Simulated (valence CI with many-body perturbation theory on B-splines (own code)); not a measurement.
**Pa⁸⁵⁺: fill in the table**

Computed by relativistic CI+MBPT: four valence electrons over a frozen Dirac-Fock core [He], radial functions for each j: 11 s, 11 p, 9 d, 7 f, 5 g, 2 h, 1 i, with the one-electron correlation potential Σ1, the two-electron term Σ2, the three-electron term Σ3, Breit, model QED; selected CI, second order for the rest (own B-spline code, finite nucleus).

The last digits are not significant, and no measured levels were compared; by estimate large intervals hold to a few tenths of a per cent, small ones and those within an open d or f shell to about a per cent. Among the levels kept, up to 310 cm⁻¹ of a level comes from second order outside the variational space, and about a tenth of that is noise between levels of different J, which matters for small intervals.

| Level | E (Ry) |
| --- | --- |
| (2s^2 2p1/2^2) J=0 | 0.00 |
| (2s^2 2p1/2 2p3/2) J=1 | 277.78 |
| (2s^2 2p1/2 2p3/2) J=2 | ? |
| (2s 2p1/2^2 2p3/2) J=2 | 309.62 |
| (2s 2p1/2^2 2p3/2) J=1 | 318.27 |
| (2s^2 2p3/2^2) J=2 | 560.25 |
| (2s^2 2p3/2^2) J=0 | 566.57 |
| (2s 2p1/2 2p3/2^2) J=2 [a] | 584.93 |
| (2s 2p1/2 2p3/2^2) J=3 | 588.34 |
| (2s 2p1/2 2p3/2^2) J=0 | ? |
| (2s 2p1/2 2p3/2^2) J=1 [a] | 597.56 |
| (2s 2p1/2 2p3/2^2) J=2 [b] | 597.94 |
| (2s 2p1/2 2p3/2^2) J=1 [b] | 598.44 |
| (2p1/2^2 2p3/2^2) J=2 | 631.59 |
| (2p1/2^2 2p3/2^2) J=0 | ? |
| (2s 2p3/2^3) J=2 | 873.34 |
| (2s 2p3/2^3) J=1 | ? |
| (2p1/2 2p3/2^3) J=1 | ? |
| (2p1/2 2p3/2^3) J=2 | ? |
| (2p3/2^4) J=0 | 1197.39 |

Levels are named by their leading jj configuration (3d3/2^4 stands for four electrons in 3d with j = 3/2), which in mixed levels can hold well under half, so a name can repeat and another be missing. Letters in brackets count levels of one name in rising energy.

Task: The levels stand in rising order. What does the calculation give for the missing energies?

Result: (2s^2 2p1/2 2p3/2) J=2 279.01; (2s 2p1/2 2p3/2^2) J=0 595.38; (2p1/2^2 2p3/2^2) J=0 638.05; (2s 2p3/2^3) J=1 881.92; (2p1/2 2p3/2^3) J=1 911.61; (2p1/2 2p3/2^3) J=2 912.84.

Run time: the calculation behind this took 3.1 min on one thread of Arm Neoverse V2. The host was shared with other jobs, which can slow a run.
